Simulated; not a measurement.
C2H9NSi, singlet: at a first-order saddle point.

The input file, in.yaml:

```yaml
crystal:
  periodic: [false, false, false]
  atoms:
    - {symbol: Si, position_ang: [0.655327, 0.722296, 1.147088]}
    - {symbol: N, position_ang: [0.041549, -0.232812, -0.284908]}
    - {symbol: C, position_ang: [-0.785369, -1.412665, -0.234572]}
    - {symbol: C, position_ang: [0.104051, 0.542299, -1.338362]}
    - {symbol: H, position_ang: [0.324508, 1.968325, -0.039707]}
    - {symbol: H, position_ang: [-0.576575, 1.261555, 1.788419]}
    - {symbol: H, position_ang: [2.001588, 1.346591, 1.374743]}
    - {symbol: H, position_ang: [0.888956, -0.543525, 1.973576]}
    - {symbol: H, position_ang: [-1.067096, -1.612045, 0.799468]}
    - {symbol: H, position_ang: [-0.258482, -2.290902, -0.618416]}
    - {symbol: H, position_ang: [-1.686691, -1.262115, -0.837675]}
    - {symbol: H, position_ang: [0.986375, 1.106410, -1.589077]}
    - {symbol: H, position_ang: [-0.628241, 0.406687, -2.140477]}
basis:
  gaussian: {orbitals: def2-TZVPP}
hamiltonian: {xc: {name: B2PLYP}}
```

Run by:

```bash
dft run in.yaml --threads 4 --pin off --events-out ev --progress --plain --max-ram 9574MiB
```

Output of the program:

```
Functional definition: B2PLYP
  name "B2PLYP"
  cite "Grimme, J. Chem. Phys. 124, 034108 (2006) doi:10.1063/1.2148954"
  cite "Becke, Phys. Rev. A 38, 3098 (1988) doi:10.1103/PhysRevA.38.3098"
  cite "Lee, Yang & Parr, Phys. Rev. B 37, 785 (1988) doi:10.1103/PhysRevB.37.785"
  parameter a = 0.53
  parameter c = 0.27
  exchange = (1 - a)*b88_x + a*exact_x
  correlation = (1 - c)*lyp_c + c*(mp2_os + mp2_ss)
1496 factors; integrals over basis functions are off by at most 8.7e-4 eV
mean field evaluation 1: about -11569.5081 eV, gradient 4.1e1 eV
mean field evaluation 2: about -11569.6670 eV, gradient 4.1e1 eV
mean field evaluation 4: about -11573.3861 eV, gradient 8.1e0 eV
mean field evaluation 8: about -11573.5191 eV, gradient 6.0e-1 eV
mean field evaluation 16: about -11573.5204 eV, gradient 7.6e-4 eV
mean field -11573.52036633 eV, -425.3190286486 hartree, gradient 1.2e-6 eV, S^2 0.000000; 0 other end points of the search recorded, 0 dependent functions left out
8 core orbitals not correlated: weight in the atoms' cores, before any rotation towards them, 1.000 or more for the frozen orbitals, at most 0.000 for the correlated occupied ones
reference -11573.52054736 eV, -425.3190353013 hartree; 13, 13 occupied and 240, 240 virtual orbitals, 1496 factors
second order -23.78846830 eV of doubles, -0.00000000 eV of singles
Total energy: -11579.94343380 eV, -425.5550720244 hartree
```

The run took 5.5 s on 4 CPU threads of an Arm Neoverse V1 (shared host), with 0.69 GiB of host memory at its peak.
